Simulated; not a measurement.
## Energy profile

The step: CH₅AlO ([CH3][AlH][OH]) + NH₃ → CH₆AlNO ([CH3][Al]([NH2])[OH]) + H₂; bonds formed: H2–H5; dative contacts that become bonds: Al1–N6; bonds broken: Al1–H2, H5–N6 (atoms numbered as in the saddle structure below).

```
12
angstrom
Al -0.2505 -0.2172 0.2245
H 1.1583 -1.3387 0.5215
C -0.4651 0.0065 -1.6968
O -1.4888 -0.6128 1.3289
H 1.4095 -0.4237 0.8965
N 1.0044 0.8785 1.1187
H 0.4944 0.1828 -2.1928
H -1.1147 0.8577 -1.9264
H -0.9121 -0.8755 -2.1653
H -2.2390 -1.1652 1.1235
H 1.5329 1.6134 0.6702
H 0.8706 1.0944 2.0976
```

Electronic energies by CCSD(T) at an estimated basis limit (MP2 extrapolated from triple and quadruple zeta, plus CCSD(T) − MP2 in triple zeta), on PBE0-D4/def2-TZVP structures; CH$_{8}$AlNO, closed shell; no counterpoise correction. Computed with an electronic-structure code (basis: def2-TZVPP and def2-QZVPP); correlated methods freeze the cores. Extrapolation: Hartree–Fock as exp(−7.88 √X), correlation as X^−2.97.

Give the profile in eV, counted from the separated reactants. (To be estimated.)

Computed:
```csv
point,eV
"separated: CH$_{5}$AlO (linked as [CH3][AlH][OH]; Al1, H2, C3, O4, H7, H8, H9, H10; singlet) + NH$_{3}$ (H5, N6, H11, H12; singlet)",0.000
start structure,-1.143
saddle,0.200
end structure,-0.793
"separated: CH$_{6}$AlNO (linked as [CH3][Al]([NH2])[OH]; Al1, C3, O4, N6, H7, H8, H9, H10, H11, H12; singlet) + H$_{2}$ (H2, H5; singlet)",-0.761
```

The T1 diagnostic stays at or below 0.012.

The step is the kind of exchange with an N–H group that builds nitride films in atomic layer and chemical vapour deposition.

For scale, one of the runs: CCSD(T)/def2-TZVPP, 247 basis functions, launched by `dft run in.yaml --threads 4 --pin off --events-out ev --progress --plain --max-ram 9574MiB`. The run took 34 s on 4 CPU threads of an AMD EPYC 9R45 (shared host), with 5.1 GiB of host memory at its peak.
